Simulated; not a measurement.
Reaction (hydrogenolysis of a C–F bond): `[CH3][GaH][O]CF` + H₂ → `C[O][GaH][CH3]` + H–F

Gas-phase electronic energies from the program, PBE0-D4/def2-TZVP geometries. CBS: MP2 limit from def2 TZ/QZ plus the TZ coupled-cluster correction, frozen cores. This one scheme is used for every species. Functionals use def2-TZVPP. For Ga outer-core shells are correlated without core-valence functions, which leaves a few kJ/mol of doubt a bond. Scalar relativity is left out up to krypton. One conformer a species, not always the lowest.

Problem. Is it downhill or uphill in electronic energy at CCSD(T)/CBS, and by how much? (An estimate is asked.)

Solution. Computed: Downhill: ΔE = -13.7 kcal/mol.

Problem. What do these levels give: PBE-D4, r2SCAN-D4, ωB97X-V, ωB97M-V, PBE, r2SCAN, PBE0, HF/def2-TZVPP, MP2/def2-TZVPP, CCSD(T)/def2-TZVPP, HF/def2-QZVPP, HF/CBS(def2)? (Estimate.)

Solution. The calculation gave: PBE-D4 -10.7, r2SCAN-D4 -9.8, ωB97X-V -10.0, ωB97M-V -10.6, PBE -11.0, r2SCAN -9.9, PBE0 -12.2, HF/def2-TZVPP -11.5, MP2/def2-TZVPP -13.6, CCSD(T)/def2-TZVPP -12.6, HF/def2-QZVPP -11.8, HF/CBS(def2) -11.8 kcal/mol.

Largest T1 diagnostic among the species: 0.014.

In def2-TZVPP, CCSD(T) changes the Hartree–Fock value by −1.1 kcal/mol (the triples alone add +0.5 kcal/mol) and MP2 changes it by −2.1 kcal/mol. From PBE to PBE0 (25 % exact exchange), in def2-TZVPP and without D4, ΔE moves by −1.2 kcal/mol.

Wall times of runs on species here (2 to 11 atoms): B97M-V/def2-TZVPP single point (3 runs), 0.15 to 9.5 s each; PBE-D4/def2-TZVPP single point (4 runs), 0.1 to 2.9 s each; wB97M-V/def2-TZVPP single point (4 runs), 0.15 to 14 s each; CCSD(T)/def2-TZVPP single point (4 runs), 0.1 s to 6.3 min each. They ran on 2 to 4 threads of Arm Neoverse V1 (where recorded). Some hosts were shared, and the program was a development build.
